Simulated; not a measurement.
Th IV, 87 electrons, occupied as [Rn] 6d1 (not the ground configuration). Calculated with a radial shooting solver on a logarithmic mesh with Libxc functionals: Dirac Kohn-Sham, BP86, spin-unpolarised, spherical densities, point nucleus; open shells fill j = l - 1/2 first.

Normalised radial functions P(r) = r R(r) (large component), r in bohr:

r	5d3/2	6p3/2	6d5/2
0.001383	0.0001	0.0020	0.0000
0.001889	0.0002	0.0036	0.0000
0.002561	0.0005	0.0062	0.0001
0.00347	0.0010	0.0105	0.0002
0.004703	0.0020	0.0176	0.0004
0.006374	0.0041	0.0289	0.0008
0.008639	0.0084	0.0462	0.0019
0.0118	0.0175	0.0714	0.0043
0.01599	0.0353	0.1031	0.0093
0.02168	0.0689	0.1365	0.0192
0.02938	0.1279	0.1583	0.0374
0.03982	0.2207	0.1447	0.0672
0.05396	0.3417	0.0704	0.1079
0.07372	0.4504	-0.0684	0.1476
0.09991	0.4431	-0.1976	0.1520
0.1354	0.2106	-0.1923	0.0817
0.1835	-0.2380	0.0176	-0.0665
0.2487	-0.6292	0.2723	-0.2043
0.3371	-0.5442	0.2445	-0.1831
0.4568	0.1259	-0.1406	0.0444
0.6241	0.9362	-0.4617	0.3066
0.8458	1.2170	-0.2286	0.3105
1.146	0.8983	0.4014	-0.0138
1.553	0.4132	0.8384	-0.4515
2.105	0.1147	0.7674	-0.7041
2.853	0.0172	0.4077	-0.6366
3.898	0.0011	0.1179	-0.3576
5.283	0.0000	0.0174	-0.1214
7.16	0.0000	0.0011	-0.0220

5d3/2: eigenvalue -116.95 eV, 2 radial nodes at r = 0.158, 0.436 bohr, <r> = 0.913 bohr, 90 % of the charge inside 1.33 bohr. 6p3/2: eigenvalue -43.054 eV, 4 radial nodes at r = 0.0640, 0.180, 0.416, 0.952 bohr, <r> = 1.90 bohr, 90 % of the charge inside 2.71 bohr. 6d5/2 (empty): eigenvalue -22.490 eV, 3 radial nodes at r = 0.162, 0.436, 1.14 bohr, <r> = 2.60 bohr, 90 % of the charge inside 3.78 bohr.

The calculation behind this took 0.27 s on one thread (processor not recorded).
